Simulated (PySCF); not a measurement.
Someone meant to run MP2/6-31G (PySCF) on C4H7 (SMILES [CH2]C(=C)C), doublet (typed; the unrestricted solution is spin-contaminated), geometry from GFN2-xTB.

Here is a job for PySCF.
```python
from pyscf import gto, scf, mp

mol = gto.Mole()
mol.atom = '''
    C    -0.387141    1.284325   -0.480412
    C     0.061205    0.067531   -0.019894
    C     1.403337   -0.231442    0.050073
    C    -0.941009   -0.974837    0.399012
    H    -1.435540    1.514871   -0.533323
    H     0.302468    2.043441   -0.803212
    H     1.748844   -1.183062    0.410879
    H     2.147584    0.481201   -0.256528
    H    -1.873155   -0.513627    0.714517
    H    -1.156066   -1.636763   -0.439712
    H    -0.552487   -1.579519    1.214704
'''
mol.basis = '6-31g'
mol.charge = 0
mol.spin = 1
mol.verbose = 4
mol.build()

mf = scf.UHF(mol)
mf.kernel()

pt = mp.MP2(mf, frozen=8)
pt.kernel()
print('E(MP2) = %.10f' % pt.e_tot)
```

It wrote (shortened):

```
PySCF version 2.14.0

[INPUT] verbose = 4
[INPUT] num. atoms = 11
[INPUT] num. electrons = 31
[INPUT] charge = 0
[INPUT] spin (= nelec alpha-beta = 2S) = 1
[INPUT] symmetry False subgroup None
[INPUT] Mole.unit = angstrom
[INPUT] Symbol           X                Y                Z      unit          X                Y                Z       unit  Magmom
[INPUT]  1 C     -0.387141000000   1.284325000000  -0.480412000000 AA   -0.731590461590   2.427022504932  -0.907847106955 Bohr   0.0
[INPUT]  2 C      0.061205000000   0.067531000000  -0.019894000000 AA    0.115660687454   0.127615094918  -0.037594211522 Bohr   0.0
[INPUT]  3 C      1.403337000000  -0.231442000000   0.050073000000 AA    2.651922590469  -0.437361993722   0.094624256235 Bohr   0.0
[INPUT]  4 C     -0.941009000000  -0.974837000000   0.399012000000 AA   -1.778249290751  -1.842174946093   0.754023400415 Bohr   0.0
[INPUT]  5 H     -1.435540000000   1.514871000000  -0.533323000000 AA   -2.712777440858   2.862691304046  -1.007834405931 Bohr   0.0
[INPUT]  6 H      0.302468000000   2.043441000000  -0.803212000000 AA    0.571581681445   3.861543841707  -1.517850699964 Bohr   0.0
[INPUT]  7 H      1.748844000000  -1.183062000000   0.410879000000 AA    3.304836194589  -2.235663168380   0.776448780335 Bohr   0.0
[INPUT]  8 H      2.147584000000   0.481201000000  -0.256528000000 AA    4.058345589498   0.909338100867  -0.484767663282 Bohr   0.0
[INPUT]  9 H     -1.873155000000  -0.513627000000   0.714517000000 AA   -3.539749938860  -0.970614360182   1.350241441346 Bohr   0.0
[INPUT] 10 H     -1.156066000000  -1.636763000000  -0.439712000000 AA   -2.184648121921  -3.093033800821  -0.830935253685 Bohr   0.0
[INPUT] 11 H     -0.552487000000  -1.579519000000   1.214704000000 AA   -1.044049117383  -2.984858318547   2.295457882414 Bohr   0.0

nuclear repulsion = 113.354706962973
number of shells = 34
number of NR pGTOs = 116
number of NR cGTOs = 50
basis = 6-31g
ecp = {}

******** <class 'pyscf.scf.uhf.UHF'> ********
method = UHF
initial guess = minao
damping factor = 0
level_shift factor = 0
DIIS = <class 'pyscf.scf.diis.CDIIS'>
diis_start_cycle = 1
diis_space = 8
diis_damp = 0
SCF conv_tol = 1e-09
SCF conv_tol_grad = None
SCF max_cycles = 50
direct_scf = True
direct_scf_tol = 1e-13
number electrons alpha = 16  beta = 15
Set gradient conv threshold to 3.16228e-05
init E= -156.12463142633

cycle= 1 E= -155.391086132158  delta_E= 0.734  |g|= 0.213  |ddm|= 1.94
cycle= 2 E= -155.433521069456  delta_E= -0.0424  |g|= 0.0747  |ddm|= 0.344
cycle= 3 E= -155.442492727555  delta_E= -0.00897  |g|= 0.0406  |ddm|= 0.149
cycle= 4 E= -155.445526993729  delta_E= -0.00303  |g|= 0.0275  |ddm|= 0.0697
cycle= 5 E= -155.448436130952  delta_E= -0.00291  |g|= 0.0082  |ddm|= 0.125
cycle= 6 E= -155.448598337785  delta_E= -0.000162  |g|= 0.00318  |ddm|= 0.0314
cycle= 7 E= -155.448612733009  delta_E= -1.44e-05  |g|= 0.00139  |ddm|= 0.00706
cycle= 8 E= -155.44861669204  delta_E= -3.96e-06  |g|= 0.000449  |ddm|= 0.00489
cycle= 9 E= -155.448617140234  delta_E= -4.48e-07  |g|= 0.000168  |ddm|= 0.00157
cycle= 10 E= -155.448617201053  delta_E= -6.08e-08  |g|= 7.02e-05  |ddm|= 0.000574
cycle= 11 E= -155.448617209953  delta_E= -8.9e-09  |g|= 2.9e-05  |ddm|= 0.000203
cycle= 12 E= -155.448617211613  delta_E= -1.66e-09  |g|= 9.6e-06  |ddm|= 0.0001
cycle= 13 E= -155.448617211771  delta_E= -1.58e-10  |g|= 4.15e-06  |ddm|= 2.81e-05
Extra cycle  E= -155.44861721179  delta_E= -1.85e-11  |g|= 2.28e-06  |ddm|= 8.23e-06
converged SCF energy = -155.44861721179  <S^2> = 0.96616519  2S+1 = 2.2055976

******** <class 'pyscf.mp.ump2.UMP2'> ********
nocc = (np.int64(8), np.int64(7)), nmo = (42, 42)
frozen orbitals 8
E(UMP2) = -155.620725275683  E_corr = -0.172108063893411
E(SCS-UMP2) = -155.620210010932  E_corr = -0.171592799142524
E_corr(same-spin) = -0.0403117817648882
E_corr(oppo-spin) = -0.131796282128523
E(MP2) = -155.6207252757
```

What went wrong, and how is it mended?

frozen counts orbitals, not electrons: 8 is the number of core electrons, so valence orbitals were frozen along with the four carbon 1s orbitals. The run ends without an error, but with the wrong result: -155.62073 Eh against -155.77430 Eh for the correct input (96.4 kcal/mol). Signs: MP2 correlation energy -0.1721 Eh in place of -0.3257 Eh. Mend: give the number of core orbitals, or none as in the mended run.
```diff
-pt = mp.MP2(mf, frozen=8)
+pt = mp.MP2(mf)
 pt.kernel()
```
